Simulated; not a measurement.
Trend from Fe3+ to Hs3+: ionisation energy by Delta-SCF between NIST ground configurations, and size. All-electron calculation, Dirac Kohn-Sham, LDA (Slater exchange, Perdew-Wang correlation), spin-unpolarised, spherical densities, finite nucleus; open shells fill j = l - 1/2 first; Fermi nuclear charge, rms radius of each element as measured or else 0.836 A^(1/3) + 0.57 fm. Program: a radial shooting solver on a logarithmic mesh with Libxc functionals.

| species | configuration | IE (eV) | NIST (eV) | kind | -e(HOMO) (eV) | outermost | <r> outermost (bohr) |
|---|---|---|---|---|---|---|---|
| Fe3+ | [Ar] 3d5 | 53.261 | 54.91 | exp. | 43.402 (3d5/2) | 3d5/2 | 0.990 |
| Ru3+ | [Kr] 4d5 | 44.439 | 45 | theory | 37.307 (4d5/2) | 4d5/2 | 1.45 |
| Os3+ | [Xe] 4f14 5d5 | 40.944 | 41 | theory | 34.503 (5d5/2) | 5d5/2 | 1.63 |
| Hs3+ | [Rn] 5f14 6d4 7s1 | 37.924 | 37.7 | semi-emp. | 33.390 (7s1/2) | 7s1/2 | 2.39 |

Reference values: NIST Atomic Spectra Database (exp. = measured, semi-emp. = semi-empirical, theory = theoretical value adopted there). Spin polarisation and multiplet splitting are left out, so open shells lie too high by an amount that depends on their filling.

Beside tabulated values, note that spin-unpolarised runs miss the spin-polarisation part of the exchange energy of open shells.

Cost: 8 timed runs behind this needed 0.07 to 0.19 s of wall time each (median 0.12 s), on one thread (processor not recorded).
